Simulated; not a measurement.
Species: BNH6 (charge 0, triplet). 
Geometry from a B3LYP-D3(BJ)/def2-TZVP optimisation:
```
B
H 1 1.1763
N 1 1.5349 2 123.86
H 3 1.0587 1 110.73 2 -59.02
H 3 1.0587 4 106.61 1 -120.53
H 3 1.0636 4 107.92 5 -115.71
H 1 1.2720 2 116.20 3 -149.92
H 7 1.1440 1 63.28 2 -104.34
```
Charge 0, spin multiplicity 3.

Basis-set convergence of Hartree-Fock and CCSD(T) correlation energies (hartree) with the program. Cores are frozen in MP2, double hybrids, RPA and coupled cluster. Open shells: UHF or UKS. Spin-orbit coupling is left out. No relativistic terms.

```csv
basis,functions,E(HF),"E(corr, CCSD(T))"
def2-SVP,58,-82.32957,-0.34202
def2-TZVPP,146,…,…
```

Q: Some entries are withheld; supply them.

A: 
- def2-TZVPP, E(HF): -82.45024
- def2-TZVPP, E(corr, CCSD(T)): -0.40631
